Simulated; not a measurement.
Input:

Input:
```yaml
crystal:
  periodic: [false, false, false]
  atoms:
    - {symbol: B, position_ang: [-0.00000000, -0.00000000, -0.83561304]}
    - {symbol: N, position_ang: [0.00000000, 0.00000000, 0.39812868]}
    - {symbol: H, position_ang: [0.00000000, 0.00000000, 1.39116444]}
basis:
  gaussian:
    orbitals: def2-TZVPD
hamiltonian:
  xc: {name: wB97M-V}
total_charge: -1
```

### Question
Which total energy does the run end on?

### Answer
-80.18232 Eh (wB97M-V/def2-TZVPD). The basis has 83 functions.

This state (charge -1, singlet) is run at the relaxed geometry of the species with charge 0 and multiplicity 2.
